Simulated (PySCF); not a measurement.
Molecule: `C#C[SiH2][SiH2][SiH2][SiH3]`, C2H10Si4.

Geometry:
```
atom   x (Å)   y (Å)   z (Å)
  C1   2.634   0.613  -1.421
  C2   2.217   0.541  -0.279
 Si3   1.496   0.358   1.399
 Si4  -0.042  -1.412   1.273
 Si5  -1.248  -1.086  -0.710
 Si6  -1.979   1.141  -0.766
  H7   3.011   0.686  -2.425
  H8   2.585   0.122   2.393
  H9   0.777   1.619   1.756
 H10  -0.962  -1.366   2.454
 H11   0.674  -2.727   1.274
 H12  -2.418  -2.019  -0.785
 H13  -0.349  -1.353  -1.876
 H14  -2.797   1.429   0.454
 H15  -0.794   2.052  -0.773
 H16  -2.811   1.412  -1.979
```

Geometry PBE0-D3(BJ)/def2-SVP throughout; GIAO in PySCF 2.14, gas phase, one conformer, non-relativistic; equivalent atoms averaged; functional PBE0.

Q: How do the shifts δ (against TMS at the same level) depend on the basis set? (a selection of nuclei; ppm; last column core-seconds on shared hosts with different chips, so compare them loosely)

A: 
```
    basis set  functions     C1     Si3     Si4     Si5     Si6    H7  H8/H9  H14/H15/H16  H10/H11  core-s
       STO-3G         56   83.4   -72.2   -78.4   -79.6   -81.6  2.59   1.90         1.53     1.49     9.1
        6-31G         90   98.7   -63.7   -85.1   -87.5   -81.1  2.75   4.05         3.35     3.09      18
     pcSseg-0         90  113.7  -143.3  -166.6  -174.3  -158.2  2.41   4.23         3.31     3.12     8.9
       6-31G*        120   96.1   -64.0   -80.0   -81.0   -70.6  2.41   4.49         3.86     3.66      25
     def2-SVP        150   99.9   -98.3  -108.8  -112.3  -100.2  2.18   4.29         3.66     3.52      30
      cc-pVDZ        150  100.9   -85.6   -95.7   -98.0   -90.7  2.29   4.38         3.69     3.56      20
     pcSseg-1        180  108.9   -94.0  -113.3  -115.6  -106.1  2.44   4.36         3.69     3.52      23
  aug-cc-pVDZ        244   97.1   -79.8   -96.1   -98.2   -96.2  2.41   4.55         3.82     3.72      43
6-311+G(2d,p)        254  105.9   -92.8  -112.7  -114.2  -105.8  2.40   4.69         3.99     3.87      69
    def2-TZVP        270  106.0   -93.3  -116.5  -118.4  -108.4  2.30   4.68         3.97     3.87      82
```

Q: Which nucleus among those listed moves most, in ppm?

A: Si5 (silicon bonded to 2 Si, 2 H): from -174.3 ppm with pcSseg-0 to -79.6 ppm with STO-3G. The smallest spread is 0.57 ppm, at H7. Proton shifts span only some 12 ppm, so a few tenths of a ppm matter as much there as several ppm in carbon.

Q: Taking the largest basis, def2-TZVP (270 functions), as the yardstick, rank the others by their worst heavy-atom deviation.

A: pcSseg-1 3.2 ppm (180 functions), 6-311+G(2d,p) 4.1 ppm (254 functions), def2-SVP 8.2 ppm (150 functions), aug-cc-pVDZ 20.4 ppm (244 functions), cc-pVDZ 20.8 ppm (150 functions), 6-31G 31.4 ppm (90 functions), 6-31G* 37.9 ppm (120 functions), STO-3G 38.8 ppm (56 functions), pcSseg-0 56.0 ppm (90 functions).

A small basis that lands close on one nucleus may do so by chance; judge by the trend and by all nuclei.
